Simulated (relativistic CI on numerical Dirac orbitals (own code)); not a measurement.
# The 5f ions of charge 3+

Method of calculation: Dirac-Coulomb-Breit CI, separate exchange-only KLI orbitals for each configuration, QED by a radiative potential, valence Slater integrals scaled by 0.85 (own radial code, finite nucleus).

Each species is treated in one configuration, given outside its closed core, with all valence electrons in the open shell. Radial values are for the open shell of highest l, unscaled and averaged over j; ζ includes the Breit term. Labels give the leading LS character, summed over repeated terms.

```csv
Ion,Configuration,Its lowest level,LS weight (%),Next level,E (cm⁻¹),⟨r⟩ (bohr),⟨r²⟩ (bohr²),F² (cm⁻¹),F⁴ (cm⁻¹)
Th³⁺,5f,2F°_5/2,100,2F°_7/2,3835.4,1.609,3.145,,
Pa³⁺,5f2,3H_4,91,3H_5,4198.5,1.51,2.767,65060,41950
U³⁺,5f3,4I°_9/2,88,4I°_11/2,4054,1.43,2.477,68900,44540
Np³⁺,5f4,5I_4,86,5I_5,3456.5,1.362,2.246,72450,46930
Pu³⁺,5f5,6H°_5/2,74,6H°_7/2,2933.3,1.304,2.057,75790,49180
Am³⁺,5f6,7F_0,52,7F_1,2401.8,1.253,1.898,78960,51310
Cm³⁺,5f7,8S°_7/2,82,J = 7/2 (mixed),19250,1.208,1.763,81990,53350
Bk³⁺,5f8,7F_6,75,7F_4,4473.4,1.167,1.646,84900,55300
Cf³⁺,5f9,6H°_15/2,70,J = 9/2 (mixed),7547.9,1.13,1.543,87710,57190
Es³⁺,5f10,5I_8,76,5I_7,10648,1.097,1.452,90440,59020
Fm³⁺,5f11,4I°_15/2,90,J = 9/2 (mixed),9423.8,1.066,1.371,93100,60800
Md³⁺,5f12,3H_6,97,3F_4,3660,1.037,1.298,95690,62530
No³⁺,5f13,2F°_7/2,100,2F°_5/2,18219,1.01,1.232,,
```

With one configuration, terms of near-neutral atoms and ions can be 10 to 25 % off, and close levels can change places.

Time and hardware: 13 timed runs behind this needed 0.23 to 0.36 s of wall time each (median 0.28 s), on one thread (processor not recorded).
